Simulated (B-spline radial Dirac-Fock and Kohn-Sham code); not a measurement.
## Widths and yields of inner-shell holes in Sm⁺

System: samarium as Sm⁺, 1s2 2s2 2p6 3s2 3p6 3d10 4s2 4p6 4d10 4f4 5s2 5p6 5d2 6s1 (not the ground configuration).

Input of the calculation (task.json; shells as n, l, electrons):

```json
{"items": [{
  "Z": 62,
  "q": 1,
  "cfg": [[1, 0, 2], [2, 0, 2], [2, 1, 6], [3, 0, 2], [3, 1, 6], [3, 2, 10], [4, 0, 2], [4, 1, 6], [4, 2, 10], [4, 3, 4], [5, 0, 2], [5, 1, 6], [5, 2, 2], [6, 0, 1]],
  "A": 152,
  "rrms": 5.0819,
  "do": ["binding", "quiet", "decay"],
  "holes": ["K", "L1", "L2", "L3", "M1", "M2", "M3", "M4", "M5", "N1", "N2", "N3", "N4", "N5"]
}]}
```

Command: `python xray_run.py task.json out`

Model: one-electron (LDA, Dirac) transition rates at Dirac-Fock energies. Program: a radial finite-basis atomic code.

Partial widths are in eV. Coster-Kronig decay leaves a hole in the same principal shell; its rates are the weakest part of the model, often 1.5 to 2.5 times too large and more for N holes. Holes without an open Auger channel, or with an unreliable SCF state, are not listed.

| hole | radiative | Auger | Coster-Kronig | total | fluorescence yield | lifetime (fs) |
| --- | --- | --- | --- | --- | --- | --- |
| 1s | 17.9 | 1.36 | 0 | 19.2 | 0.929 | 0.0342 |
| 2s | 0.344 | 1.71 | 2.42 | 4.48 | 0.0768 | 0.147 |
| 2p1/2 | 0.575 | 2.57 | 0.638 | 3.79 | 0.152 | 0.174 |
| 2p3/2 | 0.533 | 3.04 | 0 | 3.57 | 0.149 | 0.184 |
| 3s | 0.0112 | 0.676 | 8.31 | 9.00 | 0.00125 | 0.0732 |
| 3p1/2 | 0.0114 | 0.754 | 6.45 | 7.21 | 0.00158 | 0.0912 |
| 3p3/2 | 0.0116 | 0.822 | 6.42 | 7.25 | 0.00160 | 0.0907 |
| 3d3/2 | 0.00392 | 0.913 | 0.0202 | 0.937 | 0.00418 | 0.702 |
| 3d5/2 | 0.00369 | 0.933 | 0 | 0.936 | 0.00394 | 0.703 |
| 4s | 0.000353 | 0.109 | 9.00 | 9.11 | 3.88e-05 | 0.0723 |
| 4p1/2 | 0.000667 | 0.109 | 5.50 | 5.61 | 0.000119 | 0.117 |
| 4p3/2 | 0.000497 | 0.114 | 5.58 | 5.70 | 8.72e-05 | 0.116 |
| 4d3/2 | 0.000176 | 0.115 | 0.984 | 1.10 | 0.000160 | 0.599 |
| 4d5/2 | 0.000161 | 0.123 | 0.983 | 1.11 | ? | ? |

Q: What are the fluorescence yield and the lifetime of the 4d5/2 hole?

A: The yield is the radiative width over the total, 0.000145, and the lifetime is ħ/Γ = 0.595 fs.
